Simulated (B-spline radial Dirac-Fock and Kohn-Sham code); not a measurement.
**Core and valence levels of Bk¹⁰⁺**

System: the Bk¹⁰⁺ ion in the configuration [Xe] 4f14 5d10 5f5 6s2 6p2; nuclear rms radius 5.8153 fm (A = 247).

Model: multi-electron Dirac-Fock with separately optimised hole states, Breit and Lamb-shift corrections added in first order. Program: a radial atomic solver. Correlation and solid-state effects are left out. Energies are counted from the vacuum level.

All terms are in eV, carry their sign (relaxation lowers the binding energy) and add up to the binding energy; ⟨r⟩ is the mean radius of the orbital in the initial state.

```
subshell  −ε (Koopmans)  relaxation    Gaunt  retardation      QED  binding energy  ⟨r⟩ (bohr)
       K       132715.8     -105.66  -640.67        62.32  -309.87        131721.9       0.013
      L1        25627.3      -61.64   -80.23         6.38   -53.11         25438.7       0.052
      L2        24738.5      -67.89  -134.62        12.25    -5.58         24542.7       0.042
      L3        19737.1      -60.67   -82.78        20.34    -7.25         19606.7       0.053
      M1         6787.5      -33.54   -16.30         1.33   -12.46          6726.5       0.136
      M2         6382.1      -35.30   -27.14         1.98    -1.69          6319.9       0.127
      M3         5202.7      -31.33   -16.18         4.19    -1.99          5157.4       0.147
      M4         4572.9      -35.25   -12.10         1.21     0.84          4527.6       0.126
      M5         4342.9      -33.98    -8.54         1.32     0.28          4301.9       0.132
      N1         1947.4      -14.20    -3.89         0.33    -3.37          1926.2       0.293
      N2         1760.2      -14.44    -6.56         0.46    -0.37          1739.3       0.291
      N3         1440.6      -12.42    -3.52         1.03    -0.47          1425.2       0.327
      N4         1144.9      -12.81    -2.10         0.18     0.26          1130.4       0.322
      N5         1086.9      -12.23    -1.24         0.21     0.12          1073.7       0.333
      N6          696.7      -13.30    -0.05        -0.10     0.25           683.5       0.318
      N7          681.1      -12.99     0.35        -0.09     0.19           668.6       0.323
      O1          578.6       -4.39    -0.93         0.07    -0.87           572.5       0.604
      O2          500.2       -4.21    -1.52         0.10    -0.07           494.5       0.624
      O3          419.5       -3.33    -0.75         0.25    -0.09           415.5       0.698
      O4          300.8       -2.83    -0.32         0.02     0.08           297.7       0.759
      O5          288.3       -2.60    -0.14         0.03     0.04           285.6       0.784
    O6,7          159.2       -1.49     0.12        -0.02     0.05           157.9       0.987
      P1          201.6       -0.65    -0.24         0.02    -0.23           200.5       1.223
    P2,3          163.5       -0.41    -0.25         0.05    -0.02           162.9       1.445
```

For the deepest level, K (1s), the Breit terms make up -0.439 % of the binding energy, QED -0.235 % and orbital relaxation -0.080 %.

Spin-orbit splittings: 2p 4936.0 eV, 3p 1162.5 eV, 3d 225.7 eV, 4p 314.1 eV, 4d 56.66 eV, 4f 14.90 eV, 5p 78.93 eV, 5d 12.12 eV.

Going to the tabulated ground configuration of the next ion removes an electron from O6,7 (5f), computed at 157.9 eV. NIST lists 171 ± 9 eV as the ionisation energy of this species (theoretical), +13.14 eV from the computed value. Where a p, d or f shell is open in either ion the computed value averages over both j values and all terms, while the table refers to the lowest levels; that difference holds spin-orbit splitting (largest in heavy or highly charged ions), term energies where several electrons share open shells, and correlation, and it can reach 10 % or more.
